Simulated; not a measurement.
Coupled-cluster diagnostics for Al₃O₃⁺.

Geometry of the singlet (r2SCAN-D4/def2-SVP):

```xyz
6

Al   -2.485    0.570    0.139
Al    0.796   -0.182   -0.044
Al    4.144   -0.952   -0.226
O    -4.044    0.929    0.217
O    -0.807    0.186    0.048
O     2.396   -0.552   -0.132
```

Correlated methods freeze 18 core orbitals. Another isomer (singlet) lies 1.64 eV lower at PBE0-D4/def2-TZVP; other spin states weren't run for this one.

(1) Estimate the CCSD(T) correlation energy, the shares of MP2 and (T), T1 and the reference's ⟨S²⟩ for: charge 1, singlet, own geometry in def2-TZVPP; and the rough time on 4 threads of Arm Neoverse V1 on a shared host.

Answers

(1) 
```csv
state,basis,correlation (eV),MP2 share (%),(T) share (%),T1,⟨S²⟩ (pure),wall time,remarks
"charge 1, singlet, own geometry",def2-TZVPP,-25.127,96.3,4.4,0.025,0.00 (0.00),66 s,large T1
```
Customary marks for T1 are 0.02 (closed shells), 0.045 (open shells) and about 0.05 (3d metals). T1 exceeds 0.02 in 1 of 1 rows and 0.045 in 0; the higher it lies, the less the single-reference result can be trusted.
